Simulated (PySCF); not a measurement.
Spectrum to structure. Method used: TDDFT PBE0/def2-SVPD, vertical, gas phase, core orbitals frozen in the response (PySCF 2.14.0, density-fitted response routines). Geometries: GFN2-xTB, one conformer each.

| state | E (eV) | f |
| --- | --- | --- |
| S1 | 4.91 | 0.047 |
| S2 | 5.43 | 0.012 |
| S3 | 5.67 | 0.108 |
| S4 | 6.11 | 0.0004 |
| S5 | 6.19 | 0.0013 |
| S6 | 6.63 | 0.157 |

Triplets computed (Tamm–Dancoff): 3.91, 4.04 eV.

Question: Which structure fits? All have the formula C7H9N.
A. `C=NC1=CCC=CC1`
B. `Cc1ccccc1N`
C. `CC=C=C[C@H](C)C#N`
D. `C(C=C)(=CN=C)C=C`

Answer: B. Its S1 lies at 4.91 eV; the nearest of the others has S1 at 4.21 eV. S1 is HOMO→LUMO (86%), HOMO-1→LUMO+1 (13%). Löwdin shares by element: HOMO carbon 43% or more, nitrogen 25% (atoms not listed hold the other 32%); LUMO carbon 70% or more (atoms not listed hold the other 29%). At the same level the other candidates give, for their lowest levels:
- `C=NC1=CCC=CC1`: 4.21 eV (f 0.051); 5.08 eV (f 0.004); 5.79 eV (f 0.064); 5.86 eV (f 0.004); 6.15 eV (f 0.002); T1 3.18 eV; HOMO -6.40, LUMO -0.90 eV
- `C=CC(C=C)=CN=C`: 4.04 eV (f 0.034); 4.29 eV (f 0.596); 4.98 eV (f 0.040); 5.43 eV (f 0.152); 5.85 eV (f 0.019); T1 2.29 eV; HOMO -6.24, LUMO -1.77 eV
- `CC=C=C[C@H](C)C#N`: 5.74 eV (f 0.003); 6.14 eV (f 0.002); 6.83 eV (f 0.016); 7.02 eV (f 0.162); 7.28 eV (f 0.041); T1 4.54 eV; HOMO -7.67, LUMO -0.23 eV

Shape of the structure used: `[CH3:1][c:2]1[cH:3][cH:4][cH:5][cH:6][c:7]1[NH2:8]`: H–N8–C7–C6 155°, H–N8–C7–C6 19°.

Run times: 4 timed runs behind this (TDDFT PBE0/def2-SVPD; inputs of 17 atoms) took 18 s to 2 min of wall time each, on one thread of various AMD EPYC and Arm Neoverse processors (where recorded). Some hosts were shared, so the times are rough.
